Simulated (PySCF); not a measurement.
H3ClMgSi, singlet, geometry from GFN2-xTB (such geometries of metal compounds can be far from the true shape).

Input for PySCF:
```python
from pyscf import gto, scf, dft, solvent

mol = gto.Mole()
mol.atom = '''
    Mg    0.516596    0.057681   -0.510039
    Cl   -0.762043    1.761755   -0.902807
    Si    0.409492   -1.731941    1.188687
    H     0.398677   -3.120753    0.686264
    H    -0.858628   -1.565272    1.935819
    H     1.482640   -1.708810    2.204476
'''
mol.basis = 'cc-pvdz'
mol.charge = 0
mol.spin = 0
mol.verbose = 4
mol.build()

mf = dft.RKS(mol)
mf.xc = 'pbe0'
mf = mf.PCM()
mf.with_solvent.method = 'IEF-PCM'
mf.with_solvent.eps = 78.3553
mf.with_solvent.vdw_scale = 1.1
mf.kernel()
```

Problem. Estimate the dipole moment that PBE0/cc-pVDZ, IEF-PCM(water) run with PySCF returns for this input.

Solution. 5.55 D

Problem. What is the computed total energy (PBE0/cc-pVDZ, IEF-PCM(water))?

Solution. -951.2822 Eh

Problem. Predict the Mulliken (on the basis functions themselves) charges in atom order from PBE0/cc-pVDZ, IEF-PCM(water).

Solution. Mg1 0.80, Cl2 -0.49, Si3 -0.11, H4 -0.07, H5 -0.07, H6 -0.07

Problem. Predict the HOMO-LUMO gap from PBE0/cc-pVDZ, IEF-PCM(water).

Solution. 6.32 eV

Problem. Roughly what does it cost on one core?

Solution. roughly 24 core-seconds.
